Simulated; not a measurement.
Reactions of C4H5B (`BC=C=C=C`).

Program: an electronic-structure code. Geometries: PBE0-D4/def2-TZVP. ΔE: electronic, gas phase. CCSD(T)/CBS adds triple-zeta CCSD(T) − MP2 to the extrapolated MP2 energy (def2 sets, frozen cores). This one scheme is used for every species. Functionals use def2-TZVPP. For As outer-core shells are correlated without core-valence functions, which leaves a few kJ/mol of doubt a bond. Scalar relativity is left out up to krypton. One conformer a species, not always the lowest.

| reaction | LDA (SPW92) (eV) | HF/CBS(def2) (eV) | r2SCAN-D4 (eV) | CCSD(T)/CBS(def2) (eV) |
| --- | --- | --- | --- | --- |
| `BC=C=C=C` + `N[SiH3]` → `BN[SiH3]` + `C=C=C=C` | -1.13 | -1.05 | -1.05 | -1.09 |
| `BC=C=C=C` + `CCO` → `BOCC` + `C=C=C=C` | -1.24 | -1.21 | -1.18 | -1.20 |
| `BC=C=C=C` + `C[SiH](S)Cl` → `BS[SiH](C)Cl` + `C=C=C=C` | -0.62 | -0.44 | -0.58 | -0.59 |
| `BC=C=C=C` + `[AsH3]` → `B[AsH2]` + `C=C=C=C` | 0.16 | 0.21 | 0.17 | 0.12 |
| `BC=C=C=C` + `N=CO` → `BOC=N` + `C=C=C=C` | -0.71 | -0.85 | -0.71 | -0.79 |
| `BC=C=C=C` + `OBS` → `BB(O)S` + `C=C=C=C` | 0.63 | 0.70 | 0.65 | 0.64 |

Largest T1 diagnostic: 0.015, for `BOC=N`.

Wall-clock times of runs on species here (4 to 11 atoms): PBE0-D4/def2-TZVPP single point (14 runs), 0.35 to 4.5 s each; PBE0-D4/def2-TZVP vibrational analysis (14 runs), 4.7 s to 2.3 min each. They ran on 2 to 4 threads of Arm Neoverse V1 or Arm Neoverse V2 (where recorded). Some hosts were shared, so the times are rough. The program was a development build.
